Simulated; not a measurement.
Reactions of `N[Si](N)(O)[SiH3]`.

Computed with an electronic-structure code on PBE0-D4/def2-TZVP structures; ΔE is electronic, products minus reactants. CBS: MP2 limit from def2 TZ/QZ plus the TZ coupled-cluster correction, frozen cores. This one scheme is used for every species. DFT in def2-TZVPP. def2 core potentials past Kr. For Br, In outer-core shells are correlated without core-valence functions, which leaves a few kJ/mol of doubt a bond. Scalar relativity is left out up to krypton. Each species was taken in one conformer, which may not be the lowest.

| reaction | CCSD(T)/CBS(def2) (kJ/mol) |
| --- | --- |
| `N[Si](N)(O)[SiH3]` + `OC(F)F` → `FC(F)O[SiH3]` + `N[SiH](N)O` | -90 |
| `N[Si](N)(O)[SiH3]` + H₂ → `N[SiH](O)[SiH3]` + NH₃ | ? |
| `N[Si](N)(O)[SiH3]` + `B1OCO1` → `[SiH3]B1OCO1` + `N[SiH](N)O` | 8 |
| `N[Si](N)(O)[SiH3]` + HCl → `N[Si](O)([SiH3])Cl` + NH₃ | ? |
| `N[Si](N)(O)[SiH3]` + `N[SiH2]CS` → `N[SiH2]CS[SiH3]` + `N[SiH](N)O` | -65 |
| `N[Si](N)(O)[SiH3]` + `[OH][InH][Br]` → `[SiH3][O][InH][Br]` + `N[SiH](N)O` | -118 |
| `N[Si](N)(O)[SiH3]` + `CC(F)S` → `CC(F)S[SiH3]` + `N[SiH](N)O` | -60 |
| `N[Si](N)(O)[SiH3]` + `NBS` → `[SiH3]NBS` + `N[SiH](N)O` | -53 |

Fill in the missing values. (An estimate is asked.)

Computed: `N[Si](N)(O)[SiH3]` + H₂ → `N[SiH](O)[SiH3]` + NH₃: +52.1 kJ/mol; `N[Si](N)(O)[SiH3]` + HCl → `N[Si](O)([SiH3])Cl` + NH₃: -42.2 kJ/mol.

Largest T1 diagnostic: 0.015, for `[SiH3]B1OCO1`.

Wall-clock times of runs on species here (2 to 14 atoms): PBE0-D4/def2-TZVPP single point (19 runs), 0.05 to 7 s each on 2 to 4 threads, plus one NVIDIA H100 GPU for 2 of the runs; PBE0-D4/def2-TZVP vibrational analysis (15 runs), 0.15 s to 4.3 min each on 2 to 4 threads. They ran on various AMD EPYC, Arm Neoverse and Intel Xeon processors (where recorded). Some hosts and some GPUs were shared, so the times are rough. The program was a development build.
